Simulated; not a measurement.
Reactions of `CC(C)CCl`.

Isolated molecules relaxed with PBE0-D4/def2-TZVP; ΔE leaves out vibrations. CBS: MP2 limit from def2 TZ/QZ plus the TZ coupled-cluster correction, frozen cores. This one scheme is used for every species, atoms too. DFT in def2-TZVPP. B3LYP here is the variant with VWN-RPA as its local correlation; programs differ in this. No spin–orbit coupling; open shells (•) take unrestricted orbitals. Spin–orbit coupling would lower the free atoms: a little for C, Cl. Bonds to Br, Ga, Ge are less sure, by a few kJ/mol each and by 10 to 20 or more in all where they break to atoms, as the def2 sets lack core-valence functions. Scalar relativity is left out up to krypton. Each species was taken in one conformer, which may not be the lowest.

```
                                                             reaction  HF/CBS(def2) (eV)  B3LYP-D4 (eV)  MP2/CBS(def2) (eV)  r2SCAN-D4 (eV)  CCSD(T)/CBS(def2) (eV)
                                       `CC(C)CCl` → 4 C• + Cl• + 9 H•              42.09          55.57               56.18           55.74                   55.62
                                  `CC(C)CCl` + H–F → `CC(F)CCl` + CH₄               0.02           0.13                0.43            0.13                    0.32
                        `CC(C)CCl` + `COBBr` → `COB(Br)C(C)C` + `CCl`              -0.10          -0.21               -0.20           -0.20                   -0.19
            `CC(C)CCl` + `C=C=C[SiH3]` → `C=C=C([SiH3])CCl` + propane               0.09           0.03                0.08            0.08                    0.09
          `CC(C)CCl` + `F[Si](S)(Cl)Cl` → `CS[Si](F)(Cl)Cl` + `CCCCl`               0.11           0.08                0.14            0.11                    0.14
           `CC(C)CCl` + `[OH][GeH2][F]` → `CC(C)[O][GeH2][F]` + `CCl`               0.31           0.34                0.51            0.38                    0.43
                           `CC(C)CCl` → `CC(C)Cl` + `[CH2]` (triplet)               2.90           4.36                4.60            4.20                    4.46
    `CC(C)CCl` + `O[SiH2]O[SiH](O)O` → `CO[SiH](O)O[SiH2]O` + `CCCCl`               0.45           0.52                0.72            0.59                    0.65
                                   `CC(C)CCl` + H–F → `CC(C)CF` + HCl               0.03           0.16                0.41            0.16                    0.29
`CC(C)CCl` + `[CH3][Ga]([OH])[OH]` → `C[CH2][Ga]([OH])[OH]` + `CCCCl`               0.17           0.18                0.24            0.21                    0.21
```

Largest T1 diagnostic: 0.014, for `[CH3][Ga]([OH])[OH]`.

Wall-clock times of runs on species here (2 to 17 atoms): PBE0-D4/def2-TZVPP single point (23 runs), 0.15 to 16 s each on 2 to 4 threads, plus one NVIDIA H100 GPU for 4 of the runs; r2SCAN-D4/def2-TZVPP single point (23 runs), 0.5 to 18 s each on 2 to 4 threads, plus one NVIDIA H100 GPU for 4 of the runs; PBE0-D4/def2-TZVP relaxation (23 runs), 0.65 s to 4.3 min each on 2 to 4 threads, plus one NVIDIA H100 GPU for 5 of the runs; PBE0-D4/def2-TZVP vibrational analysis (17 runs), 1.2 s to 5 min each on 2 to 4 threads, plus one NVIDIA H100 GPU for one of the runs. They ran on various AMD EPYC, Arm Neoverse and Intel Xeon processors (where recorded). Some hosts and some GPUs were shared with other jobs. The program was a development build.
